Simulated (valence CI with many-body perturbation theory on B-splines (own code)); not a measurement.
Values are calculated unless marked as measured or tabulated.
Db²³⁺: magnetic and hyperfine properties of the levels

Method: valence CI with perturbative core correlation (CI+MBPT): four valence electrons over a frozen Dirac-Fock core [Xe] 4f14 5d10, radial functions for each j: 7 s, 7 p, 7 d, 7 f, 4 g, 2 h, with the one-electron correlation potential Σ1 (screened to all orders), the two-electron term Σ2, the three-electron term Σ3, Breit, model QED; selected single and double excitations, second order for the rest, scaled by the run's own slope (own B-spline code, finite nucleus).

No measured levels were compared; by estimate terms of the open shell hold to a few per cent of their energy, and close levels can change places; configurations with another count of f electrons can be misplaced by thousands of cm⁻¹. The start configuration was taken from a lighter ion of the sequence.

A/g_I is the dipole constant over the nuclear g factor μ/I (μ in nuclear magnetons, uniformly magnetised nucleus), B/Q the quadrupole constant per barn. Both hold the static response of the core; the bare values leave it out. Large factors of s and p1/2 electrons are usually good to 5 to 10 %; those of open d and f shells near neutrality can be off by tens of per cent, and small factors of p3/2, d and f electrons come from cancelling terms and can be off by a factor of two or in sign, in half-filled shells by more. B is blank for J = 1/2, where it vanishes, and for nearly pure S terms. Energies count from the lowest level. Levels with J = 0 are left out.

Levels are named by their leading jj configuration (3d3/2^4 stands for four electrons in 3d with j = 3/2), which in mixed levels can hold well under half, so a name can repeat and another be missing. Letters in brackets count levels of one name in rising energy.

| Level | E (cm⁻¹) | g | A/g_I (MHz) | A/g_I bare | B/Q (MHz/b) | B/Q bare |
| --- | --- | --- | --- | --- | --- | --- |
| (5f5/2^2 6s^2) J=4 | 0.0 | 0.838 | 3000 | 3260 | 4770 | 3710 |
| (5f5/2^2 6s^2) J=2 | 12559 | 0.765 | 3100 | 2950 | -2600 | -1980 |
| (5f5/2 5f7/2 6s^2) J=5 | 38622 | 1.031 | 2300 | 2740 | 5860 | 4280 |
| (5f5/2 5f7/2 6s^2) J=4 | 46048 | 1.070 | 2250 | 2810 | 826 | 482 |
| (5f5/2 5f7/2 6s^2) J=3 | 46170 | 1.081 | 2110 | 2580 | -1640 | -1340 |
| (5f5/2 5f7/2 6s^2) J=6 | 61278 | 1.094 | 2120 | 2800 | 9490 | 6850 |
| (5f5/2^3 6s) J=4 | 62827 | 0.658 | -101000 | -95700 | 911 | 751 |
| (5f5/2 5f7/2 6s^2) J=2 | 64768 | 1.166 | 1820 | 2390 | -2590 | -2060 |
| (5f5/2^3 6s) J=5 | 73273 | 0.939 | 84500 | 80200 | 719 | 574 |
| (5f5/2 5f7/2 6s^2) J=1 | 73750 | 1.499 | 643 | 1320 | 1950 | 1430 |
| (5f5/2^3 6s) J=1 | 87309 | 0.325 | -255000 | -243000 | -180 | -149 |
| (5f7/2^2 6s^2) J=4 | 88147 | 1.136 | 1970 | 2440 | -587 | -411 |
| (5f7/2^2 6s^2) J=6 | 90253 | 1.069 | 2160 | 2410 | 10000 | 7410 |
| (5f5/2^3 6s) J=2 [a] | 91758 | 1.158 | 217000 | 207000 | 816 | 577 |
| (5f5/2^3 6s) J=2 [b] | 100200 | 0.527 | -148000 | -141000 | -821 | -617 |
| (5f5/2^2 5f7/2 6s) J=6 [a] | 101000 | 1.070 | 66500 | 63600 | 1910 | 1290 |
| (5f5/2^2 5f7/2 6s) J=5 [a] | 105570 | 0.958 | -27500 | -25500 | 799 | 494 |
| (5f5/2^3 6s) J=3 | 106110 | 1.057 | 141000 | 134000 | 1150 | 862 |
| (5f7/2^2 6s^2) J=2 | 108450 | 1.230 | 1610 | 2540 | -4260 | -3040 |
| (5f5/2^2 5f7/2 6s) J=4 [a] | 114850 | 0.979 | -46600 | -43400 | -2230 | -1750 |
| (5f5/2^2 5f7/2 6s) J=2 [a] | 116640 | 1.409 | 130000 | 125000 | -2140 | -1740 |
| (5f5/2^2 5f7/2 6s) J=3 [a] | 117660 | 1.093 | 49000 | 47200 | -3680 | -2810 |
| (5f5/2^2 5f7/2 6s) J=7 [a] | 118500 | 1.125 | 62600 | 60200 | 4240 | 2890 |
| (5f5/2^2 5f7/2 6s) J=5 [b] | 119900 | 1.062 | 71300 | 68200 | -1220 | -929 |
| (5f5/2^2 5f7/2 6s) J=4 [b] | 127270 | 1.171 | 87300 | 83500 | -681 | -663 |
| (5f5/2^2 5f7/2 6s) J=6 [b] | 127600 | 0.939 | -51800 | -48500 | 5160 | 3730 |
| (5f5/2^2 5f7/2 6s) J=1 [a] | 127610 | 1.029 | -170000 | -160000 | -1740 | -1280 |
| (5f5/2^2 5f7/2 6s) J=2 [b] | 129170 | 1.127 | 27500 | 27000 | -559 | -407 |
| (5f5/2^2 5f7/2 6s) J=4 [c] | 130850 | 1.088 | 83900 | 80100 | 107 | 79.8 |
| (5f5/2^2 5f7/2 6s) J=8 | 131050 | 1.152 | 67000 | 64600 | 6950 | 4780 |
| (5f5/2^2 5f7/2 6s) J=3 [b] | 131550 | 1.002 | 17600 | 17200 | -283 | -217 |
| (5f5/2^2 5f7/2 6s) J=3 [c] | 136460 | 1.085 | 8260 | 8640 | 671 | 424 |
| (5f5/2^2 5f7/2 6s) J=2 [c] | 139930 | 1.144 | 66700 | 64100 | -368 | -282 |
| (5f5/2^2 5f7/2 6s) J=7 [b] | 140030 | 0.964 | -50900 | -47500 | 8980 | 6440 |
| (5f5/2^2 5f7/2 6s) J=5 [c] | 140570 | 1.169 | 41500 | 40300 | 3790 | 2510 |
| (5f5/2^2 5f7/2 6s) J=6 [c] | 141160 | 1.160 | 81900 | 78500 | 2570 | 1620 |
| (5f5/2^2 5f7/2 6s) J=1 [b] | 141410 | 1.316 | -4450 | -2540 | -1030 | -798 |
| (5f5/2^2 5f7/2 6s) J=3 [d] | 146510 | 1.021 | 39200 | 37500 | 1070 | 819 |

Time and hardware: the calculation behind this took 5.2 min (wall time) on one thread of Intel Xeon at 2.3 GHz. The host was shared, so the time is rough.
